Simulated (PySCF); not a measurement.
From one molecule to another.

First species: SnCl(NCO)3, C3ClN3O3Sn.
SMILES: `O=C=[N][Sn]([Cl])([N]=C=O)[N]=C=O`

Second species: C₄H₆O.
InChI=1S/C4H6O/c1-5-4-2-3-4/h2-4H,1H3

Levels: PBE0/def2-SVPD for HOMO energy, LUMO energy, HOMO–LUMO gap and static isotropic polarisability; TDDFT PBE0/def2-SVPD for lowest singlet excitation; TDA PBE0/def2-SVPD for lowest triplet excitation (Tamm–Dancoff). Geometries: PBE0-D3(BJ)/def2-SVP. Each structure is a single optimised conformer of the isolated species (atoms past krypton carry core potentials, spin–orbit coupling is left out). Electronic properties by PySCF.

Dipoles, sizes and rotational constants follow the conformer. The torsions of the flexible species, by atom-mapped SMILES:
- `[CH3:1][O:2][CH:3]1[CH:4]=[CH:5]1`: C1–O2–C3–C4 -150°

(1) Which has the higher T1 energy?

(2) Which of the two has the higher static isotropic polarisability, and by how much?

(3) Which of the two has the higher HOMO energy, and by how much?

(4) Which of the two has the higher S1 energy, and by how much?

(5) Which has the higher LUMO energy?

(6) Which of the two has the higher HOMO–LUMO gap, and by how much?

Results:

(1) The first: 4.95 eV against 4.47 eV, a difference of 0.48 eV.

(2) The first: 110.5 au against 50.7 au, a difference of 59.8 au.

(3) The second: -7.29 eV against -9.47 eV, a difference of 2.18 eV.

(4) The second: 5.61 eV against 5.27 eV, a difference of 0.34 eV.

(5) The second: -0.14 eV against -2.94 eV, a difference of 2.80 eV.

(6) The second: 7.15 eV against 6.53 eV, a difference of 0.62 eV.

On the first: S1 lies 1.26 eV below the HOMO–LUMO gap. The vertical singlet–triplet gap S1 − T1 is 0.32 eV (TDDFT singlet less Tamm–Dancoff triplet). Atoms past krypton carry effective core potentials; spin–orbit coupling is left out.

On the second: The polarisability is 7.51 Å³ as a volume (1 au = 0.148185 Å³), or 1.33 au for each of the 38 electrons. No computed singlet falls in the visible range (750 to 380 nm, 1.65 to 3.26 eV); S1 lies 2.35 eV above its blue end.

Time and hardware: of two timed runs behind this (TDDFT PBE0/def2-SVPD; inputs of 11 atoms), the shorter took 62 s of wall time and the longer 14 min, on one thread of AMD EPYC (where recorded). Some hosts were shared with other jobs.
